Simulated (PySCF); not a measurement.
C6H6ClO (doublet state).
Atom-mapped SMILES: `[CH3:1][O:2][C:3]1=[CH:4][C:5]([Cl:6])=[CH:7][CH:8]1` (hydrogens: H9, H10, H11 on C1; H12 on C4; H13 on C7; H14 on C8)

Geometry (GFN2-xTB, Å), atoms numbered from 1 in this order:
```
atom  x, y, z in Å
C1    -2.3654   -0.2375   -0.4094
O2    -1.2253   -1.0480   -0.2298
C3    -0.0568   -0.4391   -0.0202
C4     0.2438    0.9288    0.0520
C5     1.6054    1.0134    0.2871
Cl6    2.5024    2.4419    0.4603
C7     2.1696   -0.3075    0.3652
C8     1.1544   -1.1936    0.1770
H9    -3.2011   -0.9183   -0.5612
H10   -2.5503    0.3815    0.4730
H11   -2.2538    0.4097   -1.2839
H12   -0.4321    1.7540   -0.0521
H13    3.2052   -0.5219    0.5409
H14    1.2033   -2.2638    0.1691
```

The hyperfine couplings belong to this conformer and change with its torsions.

The calculation used PySCF, UKS B3LYP, pcH-1 on C Cl H O, non-relativistic, mean-field spin-orbit, GIAO. The structure is a single GFN2-xTB conformer in the gas phase; no vibrational or solvent corrections. The geometry wasn't refined by DFT: couplings that depend on bond lengths, twists or pyramidal angles can differ widely from those at the functional's own minimum. Stability of the SCF solution: not tested.

The Mulliken spin populations are largest on C5 (+0.39), C3 (+0.36), C4 (-0.14) and C8 (+0.11). The positive populations add up to 1.16 and the negative ones to -0.16, together 2S = 1.

Problem. McConnell's relation a(H) = Q·ρ ties the coupling of a proton on a planar π carbon to the spin population of that carbon. What Q do the computed values give?

Solution. 
| H | C | ρ(C) | a(H) (G) | a/ρ (G) |
| --- | --- | --- | --- | --- |
| H12 | C4 | -0.136 | +1.88 | -13.8 |
| H13 | C7 | +0.099 | -3.53 | -35.8 |
| H14 | C8 | +0.114 | -3.85 | -33.7 |

A least-squares line through the origin gives Q = -25.3 G with Mulliken populations. In every row coupling and population have opposite signs. Where ρ is negative the coupling is positive.

Problem. Leave H14 and its like out of the fit. How well does the relation then predict its coupling?

Solution. The other protons give Q = -21.4 G, so a = -21.4 × 0.114 ≈ -2.45 G, against the computed -3.85 G.

Couplings in gauss use g_iso = 2.0048.

Hardware: Intel Xeon at 2.50 GHz, one thread, no GPU, on a shared host. Cost: 2.8 min wall (with the writing of density and orbital grids), 0.97 GiB resident at most.

The SMILES draws the unpaired electron on C8; the largest computed Mulliken spin population is on C5 (0.39 against 0.11).
